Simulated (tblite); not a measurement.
C6H11P.
Geometry (GFN2-xTB, Å), atoms numbered from 1 in this order:
```
atom  x, y, z in Å
C1     3.7601    0.2881   -0.3389
C2     2.7033   -0.2743   -0.3601
C3     1.4134   -0.9170   -0.3812
P4     0.0905    0.2832   -0.9582
C5     0.1086    1.3844    0.5300
C6    -1.3696   -0.7902   -0.5076
C7    -2.6905   -0.0687   -0.7357
H8     4.6963    0.7602   -0.3239
H9     1.4346   -1.7558   -1.0838
H10    1.1651   -1.2927    0.6173
H11   -0.0714    0.8211    1.4457
H12   -0.6517    2.1555    0.4211
H13    1.0833    1.8666    0.5843
H14   -1.3247   -1.6801   -1.1422
H15   -1.2866   -1.1115    0.5355
H16   -3.5289   -0.7284   -0.5174
H17   -2.7711    0.2599   -1.7697
H18   -2.7694    0.8061   -0.0938
```

Method: GFN2-xTB as coded in tblite; computed harmonic values from a numerical Hessian at the method's own geometry, unscaled. Errors from tens to a few hundred cm⁻¹ against measured bands are possible. One conformer, not necessarily the lowest.

Harmonic wavenumbers (cm⁻¹): 51.8, 72.0, 95.7, 171.2, 184.9, 204.4, 237.2, 293.0, 304.2, 313.9, 388.6, 621.8, 636.3, 672.2, 707.2, 745.1, 754.3, 789.7, 876.2, 902.9, 1004.1, 1005.5, 1015.6, 1076.7, 1104.3, 1180.6, 1230.4, 1260.6, 1318.3, 1400.1, 1411.4, 1440.3, 1450.8, 1459.7, 1499.5, 1503.1, 2287.5, 2905.8, 2920.3, 2934.9, 2948.4, 2977.7, 3012.2, 3014.6, 3017.4, 3028.8, 3035.7, 3400.1.

A = 5372, B = 1108, C = 1003 MHz; mass 114.060 u (most abundant isotopes); point group C1, symmetry number 1.

Problem. What is the zero-point energy?

Solution. ½Σν̃ = 32434 cm⁻¹ = 387.99 kJ/mol.

Problem. Entropy at 298.15 K, 1 bar (ideal gas, RRHO, classical rotation)?

Solution. Translation 167.93, rotation 118.73, vibration 122.58: S = 409.3 J/(mol K).

Problem. And Cp and H(298.15 K) − H(0)?

Solution. Cp = 157.03 J/(mol K), of which vibrations give 123.77 (their classical limit is 48 R = 399.1); H(298.15 K) − H(0) = 29.20 kJ/mol without the zero-point energy, 19.29 from vibrations.

Problem. What must be added to the electronic energy to get the Gibbs energy at 298.15 K and 1 bar?

Solution. ZPE + [H(298.15 K) − H(0)] − T·S = 387.99 + 29.20 − 122.02 = 295.17 kJ/mol.

Problem. How do the functions run with temperature in this model?

Solution. 
| T (K) | S (J/(mol K)) | Cp (J/(mol K)) | H − H(0) (kJ/mol) | G − H(0) (kJ/mol) | ln q(vib) |
| --- | --- | --- | --- | --- | --- |
| 150 | 322.7 | 101.4 | 10.07 | -38.33 | 3.01 |
| 250 | 383.2 | 138.8 | 22.08 | -73.73 | 5.70 |
| 400 | 460.6 | 193.4 | 47.09 | -137.15 | 9.58 |
| 600 | 550.3 | 249.6 | 91.73 | -238.47 | 14.53 |
| 900 | 663.0 | 305.8 | 175.66 | -421.03 | 21.37 |

q(vib) and H(0) count from the zero-point level.

Problem. Blend soft modes into free rotors: weight 1/[1 + (100 cm⁻¹/ν̃)⁴] for the oscillator and the rest for a rotor with moment μB/(μ + B), μ = h/(8π²ν), B = 10⁻⁴⁴ kg m². What vibrational entropy results?

Solution. 113.31 J/(mol K) in place of 122.58, which changes −T·S at 298.15 K by +2.76 kJ/mol.

Problem. Which modes carry the vibrational entropy at 298.15 K?

Solution. 51.8 cm⁻¹: 19.86; 72.0 cm⁻¹: 17.15; 95.7 cm⁻¹: 14.81; 171.2 cm⁻¹: 10.13; 184.9 cm⁻¹: 9.53; 204.4 cm⁻¹: 8.76 J/(mol K); the other 42 give 42.34 together.

Hindered rotation and anharmonicity are outside this model. Other conformers, if any are populated, would add a mixing term that is left out. The structure is chiral; the term R ln 2 for an equal mix with its mirror image is left out.

Run time: the GFN2-xTB harmonic vibrations run behind this (18 atoms in its input) needed 0.38 s of wall time on one thread of AMD EPYC 9R45. The host was shared with other jobs, which can slow a run.
